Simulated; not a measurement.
F$_{2}$Lu, doublet, at a GFN2-xTB geometry (such geometries of metal compounds can be far from the true shape) (the multiplicity is a formal guess) (core potentials on Lu), with bond 3-1 at 2.2 times its length.

Here is a job for the program.
Input:
```yaml
crystal:
  periodic: [false, false, false]
  atoms:
    - {symbol: Lu, position_ang: [0.23264326, 0.13933070, 0.05018340]}
    - {symbol: F, position_ang: [-1.27765003, 0.41758337, -1.21429597]}
    - {symbol: F, position_ang: [-1.50599492, -3.50404202, 1.74027028]}
basis:
  gaussian:
    orbitals: def2-SVP
hamiltonian:
  xc: pbe
magnetization: {spin_polarized: true, initial_magnetization: 1}
scf: {lower_state_search: standard}
```

Q: What is the computed number of basis functions (PBE/def2-SVP run with an electronic-structure code)?

A: 109

Q: What is the computed total energy (PBE/def2-SVP)?

A: -1435.8117 Eh

Q: Predict the <S^2> from PBE/def2-SVP.

A: 0.759
